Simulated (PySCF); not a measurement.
## Ionisation energy of Cm⁵⁹⁺ by level of theory

Cm⁵⁹⁺ [Kr] 4d1 (2D) → Cm⁶⁰⁺ [Kr] (1S), as a difference of total energies. All numbers are calculated (PySCF 2.14, scalar relativity by spin-free X2C-1e, in an uncontracted even-tempered set (18 s from 8.9 bohr⁻², ratio 2.5; 14 p from 12 bohr⁻², ratio 2.5; 8 d from 12 bohr⁻², ratio 2.5; 4 f from 47 bohr⁻², ratio 2.7; 3 g from 70 bohr⁻², ratio 2.7)). The calculations carry no spin-orbit coupling.

```csv
method,ionisation energy (eV)
UHF,3714.9
PBEsol,3718.0
TPSSh,3717.9
```

Breit and QED terms and the two-electron picture change are absent.

The reference lies between the lowest fine-structure levels, while these numbers refer to the centres of the terms.

For comparison: 3758 ± 7 eV (theoretical estimate listed by NIST; NIST Atomic Spectra Database, ionization energies).
